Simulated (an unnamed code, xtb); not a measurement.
One start, two levels: CH7Si2 (intended: SMILES [SiH2]C[SiH3]), flat 2D drawing taken as the geometry.

```xyz
10

Si    -0.1104     1.5365    -1.4103
C     -0.0102     0.1403    -0.1287
Si     0.0899    -1.2559     1.1529
H      1.0534     1.8561    -2.2355
H     -1.3473     2.2900    -1.5718
H     -1.0478     0.3285     0.1575
H      1.0260    -0.0478    -0.4145
H      0.1674    -2.3361     2.1444
H      1.4804    -1.5082     0.7694
H     -1.3014    -1.0035     1.5366
```
Charge 0, spin multiplicity 2.

With GFN2-xTB in xtb the first stationary point (first-order saddle, 113i cm⁻¹; Cs) lies 101.0 kcal/mol below the start; after following the imaginary mode down by a further 0.67 kcal/mol, the intended bonds are there; point group C1.

What does B3LYP (VWN5)/def2-TZVP, unrestricted as run in the unnamed code give from the same start?

A different structure: the first stationary point (saddle of order 1 or more (726i, 16i cm⁻¹; values under 40i may be noise)) lies 83.0 kcal/mol below the start; it ends as separated CH4Si + H3Si (closest contact H7···H9 6.2 Å); point group C2v.
Distances (Å): Si1–C2 1.702, Si1–H4 1.474, Si1–H5 1.474, C2–H6 1.083, C2–H7 1.083, Si3–H8 1.468, Si3–H9 1.468, Si3–H10 1.468; angles (°): C2–Si1–H4 122.7, C2–Si1–H5 122.7, H4–Si1–H5 114.7, Si1–C2–H6 122.3, Si1–C2–H7 122.3, H6–C2–H7 115.5, H8–Si3–H9 120.0, H8–Si3–H10 120.0, H9–Si3–H10 120.0; closest contact between the pieces: H7···H9 6.21. GFN2-xTB: This xTB method has no spin polarisation; the multiplicity only sets the occupations.
GFN2-xTB: At the first point: The run left the plane of its flat start without a push: numerical noise or an electronic solution of lower symmetry broke it.
B3LYP (VWN5): Another start of this set ends 54.2 kcal/mol lower at this level (the intended structure, SMILES [SiH2]C[SiH3]; Cs).
B3LYP (VWN5): <S²> = 0.75.
B3LYP (VWN5): Which piece holds the spin is not read from the run. Bonds are judged by distance (1.2 times the sum of covalent radii, 1.32 for bridging hydrogen, 1.5 where pieces are held stiffly; atoms across a flat four-ring of two O, N, S or halogen bridges, and doubly bridged s-block atoms, are not joined).
